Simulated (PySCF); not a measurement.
Dipole moment and polarisability of `C=C1C=C(Cl)/C1=C/F`

Species: C6H4ClF.
Structure used (GFN2-xTB), in Å, numbered top down from 1:
```
atom  x, y, z in Å
C1    -0.978   -1.701   -0.314
C2    -0.096   -0.718   -0.334
C3     1.193   -0.439   -0.994
C4     1.286    0.771   -0.392
Cl5    2.411    2.036   -0.409
C6     0.013    0.619    0.327
C7    -0.683    1.361    1.171
F8    -1.853    0.950    1.683
H9    -1.870   -1.637    0.284
H10   -0.832   -2.596   -0.894
H11    1.806   -0.987   -1.680
H12   -0.397    2.341    1.526
```

Level: PBE0/def2-SVPD (PySCF), static field, nuclei fixed, core orbitals frozen in the response. The polarisability tensor in these axes (au):

```
x    95.45  21.45 -16.22
y    21.45 104.77  15.76
z   -16.22  15.76  69.96
```

Problem. What are the eigenvalues, a third of the trace, and Δα (Δα² = ½Σ(αi − αj)² over the three pairs)?

Solution. Principal values 51.14, 96.88 and 122.16 au; mean 90.06 au = 13.35 Å³ = 14.85 × 10⁻⁴⁰ C²·m²/J; Δα = 62.35 au (69 % of the mean).

Problem. What is the dipole moment, and where does it point?

Solution. (0.73, -0.39, -0.67) D, 1.07 D in size, pointing from the negative to the positive side. Measured along this direction, the outermost atoms are F8 at the negative end and H11 at the positive end.

Problem. How large is μ²/3kT at 350 K beside α?

Solution. In Gaussian units μ²/3kT = 7.83 Å³ against 13.35 Å³, a ratio of 0.59; the Debye molar polarisation (4π/3)N_A(α + μ²/3kT) is 53.4 cm³/mol, leaving out the vibrational part.

Problem. Estimate the molar refractivity from the static electronic polarisability.

Solution. Lorentz–Lorenz: R = (4π/3)N_A α = 2.5225 cm³/(mol·Å³) × 13.35 Å³ = 33.7 cm³/mol, in the limit of long wavelengths.

Problem. What would n − 1 = 2πNα be for an ideal gas of these molecules at 350 K and 1 atm, electronic part alone?

Solution. N = p/kT = 2.0968 × 10¹⁹ cm⁻³, so n − 1 = 2π × N × 13.35 × 10⁻²⁴ cm³ = 1758 × 10⁻⁶ at long wavelengths.

Problem. What are the principal values of the traceless quadrupole moment, Θ = ½Σq(3rr − r²1), about the centre of nuclear charge?

Solution. -4.61, -4.20, 8.80 D·Å. The values depend on the origin, since the dipole doesn't vanish. The electronic extent ⟨r²⟩ about the same centre is 1235 bohr², a root-mean-square distance of 2.29 Å for the 66 electrons.

Problem. Along which axes do the principal values lie, and how far do the nuclei extend along each?

Solution. Largest value along (0.61, 0.79, 0.05), where the nuclei span 5.67 Å; middle along (-0.63, 0.44, 0.64), 5.31 Å; least along (0.48, -0.42, 0.77), 0.00 Å. The response follows the extents in order.

Isolated species at its GFN2-xTB geometry, gas phase.

The TDDFT PBE0/def2-SVPD run behind this (12 atoms in its input) took 49 s (wall time) on one thread (processor not recorded).
